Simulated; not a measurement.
Reaction (ligand exchange at the Si–C bond): `FC1([SiH3])COC1` + `O[SiH](O)Br` → `O[SiH](Br)O[SiH3]` + `FC1COC1`

Program: an electronic-structure code. Geometries: PBE0-D4/def2-TZVP. ΔE: electronic, gas phase. CBS: MP2 limit from def2 TZ/QZ plus the TZ coupled-cluster correction, frozen cores. DFT in def2-TZVPP. For Br outer-core shells are correlated without core-valence functions, which leaves a few kJ/mol of doubt a bond. Scalar relativity is left out up to krypton. Each species was taken in one conformer, which may not be the lowest.

```csv
level,ΔE (kcal/mol)
PBE0,-27.8
SCS-MP2/def2-QZVPP,-31.6
```

What does CCSD(T)/CBS give? (An estimate is asked.)

The calculation gave: -29.7 kcal/mol. The listed levels differ from it by 1.9, -1.9 kcal/mol.

Largest T1 diagnostic among the species: 0.012.

From PBE to PBE0 (25 % exact exchange), in def2-TZVPP and without D4, ΔE moves by −2.1 kcal/mol. In def2-TZVPP, CCSD(T) changes the Hartree–Fock value by +6.4 kcal/mol (the triples alone add +1.0 kcal/mol) and MP2 changes it by +5.9 kcal/mol.

CCSD(T)/CBS has its own doubt, a few kJ/mol and more with outer-core shells, so smaller differences from it don't rank the levels.

Wall-clock times of runs on species here: PBE0-D4/def2-TZVP vibrational analysis (2 runs), 2.4 to 3 min each. They ran on 2 to 4 threads of AMD EPYC 7B13 (where recorded). Some shared hosts; development build.
